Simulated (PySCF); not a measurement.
Isomers of C11H9N, one GFN2-xTB conformer each. Single-point energies are computed at PBE0/pcSseg-1 (PySCF, gas phase, no added dispersion term), electronic only.

Task: Rank them by PBE0/pcSseg-1 energy, lowest first (kJ/mol).
A. `[cH:1]1[cH:2][cH:3][c:4](-[c:5]2[cH:6][cH:7][cH:8][n:9][cH:10]2)[cH:11][cH:12]1` with C3–C4–C5–C6 -139°
B. `CC#Cc1c(C)cccc1C#N`
C. `[cH:1]1[cH:2][cH:3][c:4](-[c:5]2[cH:6][cH:7][n:8][cH:9][cH:10]2)[cH:11][cH:12]1` with C3–C4–C5–C6 -139°
D. `[CH:1]#[C:2]/[C:3]([C:4]#[N:5])=[CH:6]/[CH:7]=[C:8]([CH:9]=[CH2:10])[CH:11]=[CH2:12]` with C3–C6–C7–C8 177°, C7–C8–C9–C10 -165°, C7–C8–C11–C12 -135°
E. `[cH:1]1[cH:2][cH:3][c:4](-[c:5]2[cH:6][cH:7][cH:8][cH:9][n:10]2)[cH:11][cH:12]1` with C3–C4–C5–C6 0°

Result: E (0.0), C (7.5), A (8.6), B (189.7), D (470.0).

As drawn, the lowest has an aromatic ring, which the highest lacks; the highest has a C≡N group, a C≡C bond and a C=C bond outside aromatic rings, which the lowest lacks. Neighbours about 10 kJ/mol apart or less (c1ccc(-c2ccccn2)cc1 and c1ccc(-c2ccncc2)cc1; c1ccc(-c2ccncc2)cc1 and c1ccc(-c2cccnc2)cc1) can change places with a better method, another conformer or zero-point energy. GFN2-xTB itself gives, in the same order: 0.5, 0.0, 0.4, 187.6, 489.8. GFN2-xTB puts c1ccc(-c2ccncc2)cc1 lowest instead; measured from each level's own lowest isomer, the values differ by up to 19.8 kJ/mol (C#C/C(C#N)=C/C=C(C=C)C=C: 489.8 against 470.0).

Task: Which frontier levels, dipoles and rotational constants go with these structures?

Result: 
```tsv
SMILES	HOMO (eV, PBE0/pcSseg-1)	LUMO (eV)	dipole (D)	A, B, C (MHz)
c1ccc(-c2ccccn2)cc1	-6.69	-1.36	1.77	2951, 578.8, 483.9
c1ccc(-c2ccncc2)cc1	-7.20	-1.32	2.72	2977, 552.4, 484.9
c1ccc(-c2cccnc2)cc1	-6.92	-1.16	2.33	2939, 558.3, 488.7
CC#Cc1c(C)cccc1C#N	-6.95	-1.66	4.36	1245, 823.1, 498.6
C#C/C(C#N)=C/C=C(C=C)C=C	-6.47	-2.83	5.19	1777, 451.0, 364.3
```

Cost: 5 timed runs behind this (PBE0/pcSseg-1 NMR shielding; inputs of 21 atoms) needed 39 to 83 s of wall time each (median 46 s), on one thread of Arm Neoverse V1 or Arm Neoverse V2 (where recorded). Some hosts were shared with other jobs.
